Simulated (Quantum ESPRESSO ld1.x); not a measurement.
Input file for ld1.x (Quantum ESPRESSO 7.5):

```
 &input
    zed=88.0,
    iswitch=1,
    rel=2,
    dft='REVPBE',
    config='[Kr] 4d10 4f9',
    rel_dist='average',
    verbosity='high',
    lsmall=.true.,
    prefix='ld1',
    max_out_wfc=37,
    file_charge='ld1.rho',
 /
```

Command: `OMP_NUM_THREADS=1 ld1.x < ld1.in > ld1.out`

It prints (banner and zero overlaps left out):

```
     Program LD1 v.7.5 starts

     --------------------------- All-electron run ----------------------------

     dirac relativistic calculation

     atomic number is 88.00
     dft =REVPBE   lsd =0 sic =0 latt =0  beta=0.20 tr2=1.0E-14
     Exchange-correlation= REVPBE
                           (   1   4   4   4   0   0   0)
     mesh =2137 r(mesh) = 100.55081 a.u. xmin = -8.00 dx = 0.00800
     1 Ry =  13.60569312 eV, c = 137.03599908

     n l j   nl                  e(Ry)          e(Ha)          e(eV)
     Spin orbit split results
     1 0 0.5 1S 1( 2.00)   -7729.083216328   -3864.541608164-105159.5343634
     2 0 0.5 2S 1( 2.00)   -1486.143209135    -743.071604567 -20220.0084403
     2 1 0.5 2P 1( 2.00)   -1433.767441833    -716.883720917 -19507.3998233
     2 1 1.5 2P 1( 4.00)   -1207.504332021    -603.752166010 -16428.9333862
     3 0 0.5 3S 1( 2.00)    -429.230130768    -214.615065384  -5839.9734384
     3 1 0.5 3P 1( 2.00)    -405.627681062    -202.813840531  -5518.8457507
     3 1 1.5 3P 1( 4.00)    -353.821415452    -176.910707726  -4813.9855990
     4 0 0.5 4S 1( 2.00)    -161.610383179     -80.805191589  -2198.8212790
     4 1 0.5 4P 1( 2.00)    -151.095228278     -75.547614139  -2055.7553083
     4 1 1.5 4P 1( 4.00)    -136.882165312     -68.441082656  -1862.3767353
     3 2 1.5 3D 1( 4.00)    -316.144749858    -158.072374929  -4301.3684490
     3 2 2.5 3D 1( 6.00)    -305.387757210    -152.693878605  -4155.0121081
     4 2 1.5 4D 1( 4.00)    -120.060033303     -60.030016651  -1633.4999695
     4 2 2.5 4D 1( 6.00)    -117.294171035     -58.647085517  -1595.8684962
     4 3 2.5 4F 1( 3.86)     -95.696400218     -47.848200109  -1302.0158543
     4 3 3.5 4F 1( 5.14)     -94.939560821     -47.469780411  -1291.7185298
     Averaged results
     1 0     1S 1( 2.00)   -7729.083216328   -3864.541608164-105159.5343634
     2 0     2S 1( 2.00)   -1486.143209135    -743.071604567 -20220.0084403
     2 1     2P 1( 6.00)   -1282.925368625    -641.462684312 -17455.0888652
     3 0     3S 1( 2.00)    -429.230130768    -214.615065384  -5839.9734384
     3 1     3P 1( 6.00)    -371.090170655    -185.545085328  -5048.9389829
     4 0     4S 1( 2.00)    -161.610383179     -80.805191589  -2198.8212790
     4 1     4P 1( 6.00)    -141.619852967     -70.809926484  -1926.8362596
     3 2     3D 1(10.00)    -309.690554269    -154.845277134  -4213.5546445
     4 2     4D 1(10.00)    -118.400515942     -59.200257971  -1610.9210855
     4 3     4F 1( 9.00)     -95.263920563     -47.631960281  -1296.1316689

     final scf error:  7.5E-15 reached in  40 iterations

     Etot =  -48987.983460 Ry,  -24493.991730 Ha, -666515.469666 eV

     Ekin =   58948.806593 Ry,   29474.403296 Ha,  802039.372465 eV
     Encl = -120848.116320 Ry,  -60424.058160 Ha,-1644222.385148 eV
     Eh   =   13707.071167 Ry,    6853.535584 Ha,  186494.203918 eV
     Exc  =    -795.744899 Ry,    -397.872450 Ha,  -10826.660900 eV
```

Run on one thread of a shared host, so times are rough (Intel(R) Xeon(R) Processor @ 2.60GHz): 0.86 s of CPU time, 0.89 s wall, 40 iterations on 2137 mesh points.
